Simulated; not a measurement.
Reactions of GeH$_{6}$O$_{2}$Si, SMILES `O[SiH2][GeH2][OH]`.

Gas-phase electronic energies from the program, PBE0-D4/def2-TZVP geometries. CCSD(T)/CBS is the MP2 limit (def2-TZVPP, def2-QZVPP) plus CCSD(T) − MP2 in def2-TZVPP, frozen cores. This one scheme is used for every species. Double bonds are as drawn, so ΔE can hold a change between cis and trans. Open shells (•) are unrestricted, without spin–orbit coupling. For Ge, Mg outer-core shells are correlated without core-valence functions, which leaves a few kJ/mol of doubt a bond. Scalar relativity is left out up to krypton. Each species was taken in one conformer, which may not be the lowest.

Question: Order these by ΔE at CCSD(T)/CBS, lowest first. (Best estimate.)
A. `O[SiH2][GeH2][OH]` + `[SiH3]C=S` → `[OH][GeH2][SiH2][SiH3]` + `OC=S`
B. `O[SiH2][GeH2][OH]` + `[CH3][GeH]([OH])[F]` → `[OH][GeH2][SiH3]` + `[CH3][Ge]([OH])([OH])[F]`
C. `O[SiH2][GeH2][OH]` + `[CH3][Mg][NH2]` → `C[SiH2][GeH2][OH]` + `[NH2][Mg][OH]`
D. `O[SiH2][GeH2][OH]` + `[SiH3]/C=C\S` → `O[SiH2][GeH2][SH]` + `O/C=C/[SiH3]`
E. `O[SiH2][GeH2][OH]` + `OB(F)[SiH3]` → `O[SiH2]B(O)F` + `[OH][GeH2][SiH3]`
F. `O[SiH2][GeH2][OH]` + BH₃ → `[BH2][GeH2][OH]` + `O[SiH3]`
G. `O[SiH2][GeH2][OH]` + NH₃ → `N[SiH2][GeH2][OH]` + H₂O
H. `O[SiH2][GeH2][OH]` + `F[C](F)F`• → `O[SiH][GeH2][OH]`• + `FC(F)F`

Answer: H (-88.4 kJ/mol), C (-51.7 kJ/mol), D (-20.7 kJ/mol), E (-4.5 kJ/mol), F (+9.6 kJ/mol), B (+23.2 kJ/mol), G (+32.3 kJ/mol), A (+89.6 kJ/mol).

Largest T1 diagnostic: 0.018, for `OC=S`.

Wall-clock times of runs on species here (3 to 12 atoms): PBE0-D4/def2-TZVPP single point (24 runs), 0.2 to 11 s each; PBE0-D4/def2-TZVP vibrational analysis (22 runs), 0.8 s to 5.6 min each. They ran on 2 to 4 threads of various AMD EPYC, Arm Neoverse and Intel Xeon processors (where recorded). Some hosts were shared with other jobs. The program was a development build.
